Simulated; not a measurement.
Reactions of C₅H₉B, SMILES `CBC#CCC`.

Isolated molecules relaxed with PBE0-D4/def2-TZVP; ΔE leaves out vibrations. CCSD(T)/CBS is the MP2 limit (def2-TZVPP, def2-QZVPP) plus CCSD(T) − MP2 in def2-TZVPP, frozen cores. This one scheme is used for every species, atoms too. Functionals use def2-TZVPP. No spin–orbit coupling; open shells (•) take unrestricted orbitals. Spin–orbit coupling would lower the free atoms: a little for B, C. Bonds to Ge are less sure, by a few kJ/mol each and by 10 to 20 or more in all where they break to atoms, as the def2 sets lack core-valence functions. Scalar relativity is left out up to krypton. Each species was taken in one conformer, which may not be the lowest. Close contacts that the SMILES don't draw, and that count in the energies: S···B 2.17 Å in `CBC(F)S`.

```
                                                    reaction  r2SCAN-D4 (kcal/mol)  PBE-D4 (kcal/mol)  MP2/CBS(def2) (kcal/mol)  ωB97M-V (kcal/mol)
       `CBC#CCC` + `CB(C)[SiH3]` → `CBB(C)[SiH3]` + `CC#CCC`                  22.1               20.3                      23.4                22.5
          `CBC#CCC` + `[SH][GeH3]` → `CB[S][GeH3]` + `C#CCC`                  -6.9               -7.3                      -9.4                -7.8
                   `CBC#CCC` + `CCCCF` → `CBCCF` + `CCC#CCC`                  10.5                9.8                       9.6                 9.2
                                       `CBC#CCC` → `C#CCBCC`                  16.8               16.4                      14.8                15.1
                 `CBC#CCC` + `CC(F)S` → `CBC(F)S` + `CC#CCC`                  10.1                7.7                      10.2                10.2
                     `CBC#CCC` + `BNC` → `BN(C)BC` + `C#CCC`                  -5.1               -4.3                      -9.0                -8.1
                                `CBC#CCC` → B• + 5 C• + 9 H•                1498.0             1525.4                    1509.7              1494.2
                             `CBC#CCC` + H₂ → `C#CCC` + `BC`                  13.8               14.2                      12.1                10.6
`CBC#CCC` + `[CH3][GeH2][F]` → `C[BH][GeH2][CH3]` + `CCC#CF`                  68.3               63.6                      70.9                67.0
                                       `CBC#CCC` → `CBCC#CC`                   7.9                7.2                       7.5                 8.1
```

Q: Give the CCSD(T)/CBS values in the same order. (An estimate is asked.)

A: the program gave: 22.3, -8.8, 9.8, 15.0, 11.0, -8.7, 1485.1, 10.6, 67.7, 8.6 kcal/mol.

Largest T1 diagnostic: 0.014, for B•.

Wall-clock times of runs on species here (2 to 16 atoms): PBE-D4/def2-TZVPP single point (21 runs), 0.1 to 17 s each on 2 to 4 threads, plus one NVIDIA H100 GPU for one of the runs; r2SCAN-D4/def2-TZVPP single point (21 runs), 0.2 to 20 s each on 2 to 4 threads, plus one NVIDIA H100 GPU for one of the runs; MP2/def2-QZVPP single point (19 runs), 4.6 to 96 s each on 2 to 4 threads, plus one NVIDIA H100 GPU for one of the runs; CCSD(T)/def2-TZVPP single point (21 runs), 0.1 s to 20 min each on 2 to 4 threads, plus one NVIDIA H100 GPU for one of the runs. They ran on various AMD EPYC, Arm Neoverse and Intel Xeon processors (where recorded). Some hosts and some GPUs were shared with other jobs. The program was a development build.
